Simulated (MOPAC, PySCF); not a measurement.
[W(F)4(CH3)2], neutral singlet in the gas phase. 

Z-matrix (Å, degrees):
```
W
F 1 1.8750
F 1 1.8750 2 79.57
F 1 1.8853 2 151.03 3 -48.01
F 1 1.8853 2 80.78 3 158.62
C 1 2.1170 2 95.13 3 -121.57
H 6 1.0998 1 110.81 2 -149.92
H 6 1.0998 7 110.84 4 -158.91
H 6 1.1028 7 109.69 8 -123.17
C 1 2.1171 2 121.94 3 89.56
H 10 1.0998 1 110.81 2 129.22
H 10 1.0998 11 110.84 5 -158.92
H 10 1.1028 11 109.69 12 -123.17
```
Charge 0, spin multiplicity 1.

All levels are single points at this geometry (r2SCAN-D4/def2-SVP); Pople sets use spherical d functions. Orbital energies aren't observables, and empty levels follow the basis.

PM7 in MOPAC gives gap (eV) = 10.41.

Task: Estimate the gap (eV) from each of these levels: B3LYP-D3(BJ)/def2-TZVP in PySCF; PBE-D3(BJ)/def2-TZVP in PySCF; TPSSh-D3(BJ)/def2-TZVP in PySCF; B3LYP/6-311+G** (LANL2DZ on W) in PySCF; B3LYP/6-31G* (LANL2DZ on W) in PySCF; B3LYP/LANL2DZ in PySCF; BP86/6-31G* (LANL2DZ on W) in PySCF; M06-2X/6-31G* (LANL2DZ on W) in PySCF; PBE/6-31G* (LANL2DZ on W) in PySCF; SVWN5/6-31G* (LANL2DZ on W) in PySCF; HF/6-31G* (LANL2DZ on W) in PySCF; PM6 in MOPAC.

Result: 
```
level                                    gap (eV)
---------------------------------------  --------
B3LYP-D3(BJ)/def2-TZVP in PySCF              4.60
PBE-D3(BJ)/def2-TZVP in PySCF                2.82
TPSSh-D3(BJ)/def2-TZVP in PySCF              3.82
B3LYP/6-311+G** (LANL2DZ on W) in PySCF      4.34
B3LYP/6-31G* (LANL2DZ on W) in PySCF         4.45
B3LYP/LANL2DZ in PySCF                       4.28
BP86/6-31G* (LANL2DZ on W) in PySCF          2.70
M06-2X/6-31G* (LANL2DZ on W) in PySCF        7.27
PBE/6-31G* (LANL2DZ on W) in PySCF           2.72
SVWN5/6-31G* (LANL2DZ on W) in PySCF         2.65
HF/6-31G* (LANL2DZ on W) in PySCF           12.04
PM6 in MOPAC                                 8.72
```
